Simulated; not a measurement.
Reactions of CH6BFSi, SMILES `FBC[SiH3]`.

Calculated with an electronic-structure code (gas phase, PBE0-D4/def2-TZVP geometries, no zero-point term in ΔE). CCSD(T)/CBS adds triple-zeta CCSD(T) − MP2 to the extrapolated MP2 energy (def2 sets, frozen cores). This one scheme is used for every species. DFT in def2-TZVPP. B3LYP here is the variant with VWN-RPA as its local correlation; programs differ in this. For As, Ge outer-core shells are correlated without core-valence functions, which leaves a few kJ/mol of doubt a bond. Scalar relativity is left out up to krypton. One conformer a species, not always the lowest.

```
                                                                    reaction  CCSD(T)/CBS(def2) (kJ/mol)
           `FBC[SiH3]` + `O[SiH2]O[SiH2]S` → `[SiH3][SiH2]O[SiH2]S` + `OCBF`                           ?
                 `FBC[SiH3]` + `CB(N)[SiH2]O` → `CB(N)[SiH2][SiH3]` + `OCBF`                         184
`FBC[SiH3]` + `C[SiH](O)O[SiH](O)O` → `OBC[SiH3]` + `C[Si@H](O)O[Si@@H](O)F`                         -39
                               `FBC[SiH3]` + `C=C=N` → `N=C=C[SiH3]` + `CBF`                         -14
                         `FBC[SiH3]` + `FB[AsH2]` → `[SiH3]CB[AsH2]` + `FBF`                         -29
                         `FBC[SiH3]` + `O[SiH2]O` → `O[SiH2]OC[SiH3]` + `BF`                         147
                       `FBC[SiH3]` + `NC(O)(O)F` → `OC(O)(F)[SiH3]` + `NCBF`                         119
                  `FBC[SiH3]` + `C[NH][GeH3]` → `C[N]([GeH3])BF` + `C[SiH3]`                        -125
             `FBC[SiH3]` + `[OH][GeH2][F]` → `FBF` + `[OH][GeH2][CH2][SiH3]`                           ?
               `FBC[SiH3]` + `O[SiH2][SiH3]` → `FBO[SiH2][SiH3]` + `C[SiH3]`                           ?
```

Fill in the missing values. (Best estimate.)

Computed: `FBC[SiH3]` + `O[SiH2]O[SiH2]S` → `[SiH3][SiH2]O[SiH2]S` + `OCBF`: +236.3 kJ/mol; `FBC[SiH3]` + `[OH][GeH2][F]` → `FBF` + `[OH][GeH2][CH2][SiH3]`: -65.2 kJ/mol; `FBC[SiH3]` + `O[SiH2][SiH3]` → `FBO[SiH2][SiH3]` + `C[SiH3]`: -132.4 kJ/mol.

Largest T1 diagnostic: 0.015, for `C=C=N`.

Wall times of runs on species here (4 to 15 atoms): PBE0-D4/def2-TZVPP single point (28 runs), 0.3 to 10 s each on 2 to 4 threads, plus one NVIDIA H100 GPU for 2 of the runs; PBE0-D4/def2-TZVP relaxation (28 runs), 1.9 s to 2.3 min each on 2 to 4 threads, plus one NVIDIA H100 GPU for 2 of the runs; CCSD(T)/def2-TZVPP single point (28 runs), 0.8 s to 16 min each on 2 to 4 threads, plus one NVIDIA H100 GPU for 5 of the runs; PBE0-D4/def2-TZVP vibrational analysis (18 runs), 2.1 s to 5.7 min each on 2 to 4 threads. They ran on various AMD EPYC, Arm Neoverse and Intel Xeon processors (where recorded). Some hosts and some GPUs were shared, so the times are rough. The program was a development build.
